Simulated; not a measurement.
Molecular dynamics, step by step

CH4F4OSi (SMILES [SiH3]O.FC(F)(F)F), singlet, PBE-D4/def2-SVPD. Settings (timestep in fs, temperature in K; T counts 27 degrees of freedom):

```yaml
hamiltonian: {xc: pbe, dispersion: d4}
md: {n_steps: 60, timestep: 1.0, temperature: 700, ensemble: nvt_nose_hoover, seed: 629, initial_velocities: maxwell_boltzmann}
```

Start (the SMILES describes the start alone):

Si1  (-0.231, -0.223, -2.010)
O2  (0.973, 0.304, -1.014)
H3  (-0.707, -1.579, -1.624)
H4  (-1.331, 0.758, -1.871)
H5  (0.221, -0.281, -3.427)
H6  (1.779, -0.213, -0.976)
F7  (0.270, 1.474, 1.934)
C8  (-0.139, 0.250, 2.181)
F9  (-1.125, -0.065, 1.364)
F10  (0.859, -0.597, 2.015)
F11  (-0.568, 0.173, 3.428)
(Å)

| step | time (fs) | potential energy less the start (meV) | kinetic energy (meV) | T (K) |
| --- | --- | --- | --- | --- |
| 0 | 0.00 | 0.0 | 814.3 | 700 |
| 4 | 4.00 | 263.4 | 558.2 | 480 |
| 8 | 8.00 | 378.2 | 442.2 | 380 |
| 12 | 12.00 | 428.3 | 394.7 | 339 |
| 16 | 16.00 | 251.1 | 572.5 | 492 |
| 20 | 20.00 | 386.1 | 443.7 | 381 |
| 24 | 24.00 | 381.5 | 453.7 | 390 |
| 28 | 28.00 | 413.7 | 430.1 | 370 |
| 32 | 32.00 | 313.9 | 530.9 | 456 |
| 36 | 36.00 | 385.6 | 467.3 | 402 |
| 40 | 40.00 | 375.1 | 481.0 | 414 |
| 44 | 44.00 | 417.4 | 444.0 | 382 |
| 48 | 48.00 | 362.4 | 506.3 | 435 |
| 52 | 52.00 | 296.4 | 576.2 | 495 |
| 56 | 56.00 | 280.7 | 602.5 | 518 |
| 60 | 60.00 | 435.6 | 459.1 | 395 |

Step 20, positions (Å) and forces (eV/Å):

```tsv
atom	x	y	z	Fx	Fy	Fz
Si1	-0.282	-0.271	-1.940	2.397	-0.109	-1.017
O2	1.015	0.388	-0.946	-2.374	0.494	-0.933
H3	-0.512	-1.774	-1.643	-0.102	0.791	0.007
H4	-1.367	0.688	-1.749	-0.667	0.160	0.207
H5	0.214	-0.152	-3.479	-0.560	-0.221	1.359
H6	1.709	-0.213	-0.746	1.334	-1.124	0.326
F7	0.262	1.529	1.956	0.114	-1.538	-0.483
C8	-0.143	0.221	2.102	0.744	1.342	1.680
F9	-1.131	-0.009	1.229	0.679	-0.383	0.783
F10	0.889	-0.676	2.012	-1.152	1.073	-0.647
F11	-0.546	0.167	3.419	-0.413	-0.484	-1.283
```

Step 36, positions (Å) and forces (eV/Å):

```tsv
atom	x	y	z	Fx	Fy	Fz
Si1	-0.249	-0.269	-1.873	-0.976	-1.264	-1.373
O2	0.948	0.397	-0.932	-1.087	2.196	-0.568
H3	-0.316	-1.752	-1.427	-0.158	0.579	-0.292
H4	-1.469	0.509	-1.502	-0.117	-0.029	-0.112
H5	-0.137	-0.290	-3.491	0.193	0.198	1.500
H6	1.620	-0.199	-0.718	2.203	-1.665	0.717
F7	0.312	1.484	1.918	0.760	1.556	0.487
C8	-0.111	0.284	2.154	-1.004	-1.413	-1.755
F9	-1.048	0.003	1.233	-1.242	0.112	-0.117
F10	0.818	-0.621	1.943	1.840	-0.713	0.256
F11	-0.602	0.110	3.353	-0.413	0.444	1.257
```

Step 52, positions (Å) and forces (eV/Å):

| atom | x | y | z | Fx | Fy | Fz |
| --- | --- | --- | --- | --- | --- | --- |
| Si1 | -0.276 | -0.307 | -1.807 | 0.429 | -0.392 | -1.029 |
| O2 | 0.971 | 0.452 | -0.916 | -1.199 | 0.417 | -0.300 |
| H3 | -0.461 | -1.799 | -1.397 | 0.393 | 0.641 | -0.393 |
| H4 | -1.641 | 0.255 | -1.500 | 0.310 | 0.334 | 0.003 |
| H5 | 0.080 | -0.047 | -3.366 | -0.447 | -0.468 | 1.420 |
| H6 | 1.756 | -0.025 | -0.657 | 0.545 | -0.530 | 0.115 |
| F7 | 0.406 | 1.511 | 1.929 | -1.148 | -1.362 | 0.363 |
| C8 | -0.135 | 0.249 | 2.076 | 0.869 | 0.595 | 1.000 |
| F9 | -1.104 | 0.015 | 1.211 | 0.084 | 0.196 | -0.180 |
| F10 | 0.895 | -0.617 | 1.891 | -0.887 | 0.236 | 0.379 |
| F11 | -0.684 | 0.094 | 3.341 | 1.050 | 0.331 | -1.376 |

Last step (60):

```
atom    x (Å)    y (Å)    z (Å)
 Si1  -0.3000  -0.3393  -1.7759
  O2   0.9780   0.4976  -0.9032
  H3  -0.2383  -1.8045  -1.6367
  H4  -1.5434   0.4759  -1.5210
  H5   0.1229  -0.1230  -3.1028
  H6   1.7749  -0.0387  -0.6964
  F7   0.4150   1.4830   1.9578
  C8  -0.1034   0.2649   2.0787
  F9  -1.1542   0.0284   1.1816
 F10   0.9282  -0.6217   1.8842
 F11  -0.6867   0.1040   3.2937
```

Hardware: 2 CPU threads of an AMD EPYC 7R13 and a share of one NVIDIA H100, shared host. Wall time 71 s; peak host memory 0.85 GiB.
